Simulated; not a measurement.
Effect of the nuclear size on neutral flerovium, [Rn] 5f14 6d10 7s2 7p2. Calculated with a radial shooting solver on a logarithmic mesh with Libxc functionals: Dirac Kohn-Sham, exchange-only LDA, spin-unpolarised, spherical densities, finite nucleus; open shells are shared between the two j in proportion to 2j + 1; Fermi nuclear charge, rms radius 6.1 fm. The rms radius is varied about that value; shifts are against it.

rms radius (fm),total energy shift (eV),density at nucleus (e/bohr^3),1s1/2 shift (meV),2s1/2 shift (meV),6s1/2 shift (meV),6p1/2 shift (meV),7s1/2 shift (meV),7p1/2 shift (meV),7p3/2 shift (meV)
5.1759,-948,4.902e+07,-334000,-73000,-385,-58.1,-49.6,-2.64,2.16
5.597,-518,4.543e+07,-182000,-39900,-210,-31.9,-27.1,-1.45,1.18
6.1036,0,4.175e+07,0.000,0.000,0.000,0.000,0.000,0.000,0.000
6.5064,413,3.923e+07,145000,31700,167,25.5,21.5,1.16,-0.944
7.2328,1160,3.538e+07,409000,89000,469,71.9,60.3,3.29,-2.66

Slopes of the eigenvalues against <r^2> in GHz/fm^2, as finite differences over the two radii next to the reference (eigenvalue slopes, not the field-shift constants of lines): 1s1/2 7200000, 2s1/2 1570000, 6s1/2 8300, 6p1/2 1260, 7s1/2 1070, 7p1/2 57.4, 7p3/2 -46.7.

Timing: 5 timed runs behind this took 0.31 s of wall time each, on one thread (processor not recorded).
